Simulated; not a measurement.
Calculated with an electronic-structure code (gas phase, PBE0-D4/def2-TZVP geometries, no zero-point term in ΔE). CCSD(T)/CBS is the MP2 limit (def2-TZVPP, def2-QZVPP) plus CCSD(T) − MP2 in def2-TZVPP, frozen cores. DFT in def2-TZVPP. B3LYP here is the variant with VWN-RPA as its local correlation; programs differ in this. def2 core potentials past Kr. For Br, Ta outer-core shells are correlated without core-valence functions, which leaves a few kJ/mol of doubt a bond. Scalar relativity is left out up to krypton. Each species was taken in one conformer, which may not be the lowest.

Reaction (substitution at a C–Si bond): `C[Si]1(Br)C=N1` + `[O]=[Ta]([OH])([OH])[OH]` → `C[O][Ta](=[O])([OH])[OH]` + `Br[SiH]1C=N1`

```json
{"level": "BLYP-D4", "ΔE (kJ/mol)": "62.9"}
{"level": "B97M-V", "ΔE (kJ/mol)": "73.0"}
{"level": "B3LYP-D4", "ΔE (kJ/mol)": "65.8"}
{"level": "BLYP", "ΔE (kJ/mol)": "58.8"}
{"level": "PBE0", "ΔE (kJ/mol)": "70.9"}
{"level": "HF/def2-TZVPP", "ΔE (kJ/mol)": "58.5"}
{"level": "SCS-MP2/def2-TZVPP", "ΔE (kJ/mol)": "68.3"}
{"level": "CCSD/def2-TZVPP", "ΔE (kJ/mol)": "67.4"}
```

(1) What does CCSD(T)/CBS give? (An estimate is asked.)

Largest T1 diagnostic among the species: 0.020.

Results:

(1) The program gave: +73.5 kJ/mol. The listed levels differ from it by -10.6, -0.5, -7.7, -14.7, -2.6, -15.0, -5.2, -6.1 kJ/mol.

In def2-TZVPP, CCSD(T) changes the Hartree–Fock value by +9.0 kJ/mol (the triples alone add +0.1 kJ/mol) and MP2 changes it by +17.7 kJ/mol. At CCSD(T), def2-SVP lies −30.5 kJ/mol from the extrapolated value and def2-TZVPP −6.1 kJ/mol.

CCSD(T)/CBS has its own doubt, a few kJ/mol and more with outer-core shells, so smaller differences from it don't rank the levels.

Wall times of runs on species here (6 to 11 atoms): BLYP-D4/def2-TZVPP single point (4 runs), 1.3 to 2.8 s each; B3LYP-D4/def2-TZVPP single point (4 runs), 3 to 6.5 s each; CCSD(T)/def2-SVP single point (4 runs), 2.3 to 29 s each; MP2/def2-QZVPP single point (4 runs), 10 to 31 s each; PBE0-D4/def2-TZVP relaxation (4 runs), 18 to 48 s each; CCSD(T)/def2-TZVPP single point (4 runs), 33 s to 13 min each. They ran on 2 to 4 threads of various Arm Neoverse and Intel Xeon processors. The hosts were shared, so the times are rough. The program was a development build.
